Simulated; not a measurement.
Q: These are the eigenvalues of the occupied orbitals of an atom or ion with whole-number occupations (hartree). All-electron calculation, Dirac Kohn-Sham, exchange-only PBE, spin-unpolarised, spherical densities, finite nucleus; Fermi nuclear charge, rms radius of each element as measured or else 0.836 A^(1/3) + 0.57 fm. Program: a radial shooting solver on a logarithmic mesh with Libxc functionals.

| orbital | eigenvalue |
|---|---|
| 1s1/2 | -5550.864 |
| 2s1/2 | -1125.439 |
| 2p1/2 | -1093.136 |
| 2p3/2 | -854.4692 |
| 3s1/2 | -333.4639 |
| 3p1/2 | -318.2828 |
| 3p3/2 | -261.5350 |
| 3d3/2 | -237.7579 |
| 3d5/2 | -226.9895 |
| 4s1/2 | -127.8165 |
| 4p1/2 | -120.6546 |
| 4p3/2 | -104.5939 |
| 4d3/2 | -93.33353 |
| 4d5/2 | -90.44576 |
| 4f5/2 | -75.74677 |
| 4f7/2 | -74.90292 |

Which element is it, and in what charge state? The configuration may be excited. Open shells, if any, fill j = l - 1/2 first.

A: Z = 102, nobelium, charge +42: No42+ in [Kr] 4d10 4f14. The list shows which subshells hold electrons but not how many an open one holds; the 1s level, -5550.9 hartree, gives Z - s = 105.4 by -(Z - s)^2/2, which with screening and relativity narrows Z to a few neighbours, and the depths of the outer levels then fix element, charge and occupations together.

Run time: the run behind this needed 0.12 s of wall time on one thread (processor not recorded).
